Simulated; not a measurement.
Species: CH3BO (charge +1, doublet). SMILES of the parent species: B.[C-]#[O+]

Atoms: B1, H2, H3, H4, O5, C6. Bonds: B1-H2, B1-H3, B1-H4, B1-C6, O5-C6.

Bond lengths (Å) and angles (degrees) optimised at HF/3-21G with the program; PBE/6-31G* with the program; B3LYP/LANL2DZ with the program; MP2/6-31G* with the program, each started from the B3LYP-D3(BJ)/def2-TZVP structure of the last column, so a symmetry of the start is kept, and a level's structure may be a saddle point where no wavenumbers were computed. Functionals hold no dispersion term unless named; 6-31G* is Cartesian.

| coordinate | HF/3-21G | PBE/6-31G* | B3LYP/LANL2DZ | MP2/6-31G* | B3LYP-D3(BJ)/def2-TZVP |
|---|---|---|---|---|---|
| B1-H2 | 1.298 | 1.308 | 1.332 | 1.287 | 1.313 |
| B1-H4 | 1.165 | 1.189 | 1.173 | 1.174 | 1.172 |
| B1-C6 | 1.541 | 1.524 | 1.510 | 1.552 | 1.518 |
| O5-C6 | 1.116 | 1.142 | 1.154 | 1.135 | 1.118 |
| B1-C6-O5 | 177.0 | 175.5 | 175.7 | 176.6 | 176.8 |
| H2-B1-C6 | 112.6 | 112.6 | 113.6 | 111.4 | 111.1 |
| H4-B1-C6 | 124.0 | 123.8 | 124.3 | 123.6 | 125.2 |
| H2-B1-H3 | 39.6 | 42.7 | 39.9 | 42.7 | 41.0 |
| H2-B1-H4 | 119.8 | 119.4 | 118.4 | 120.7 | 119.9 |

Mean signed difference of all bond lengths from B3LYP-D3(BJ)/def2-TZVP: HF/3-21G -0.003 Å, PBE/6-31G* 0.007 Å, B3LYP/LANL2DZ 0.013 Å, MP2/6-31G* 0.000 Å.
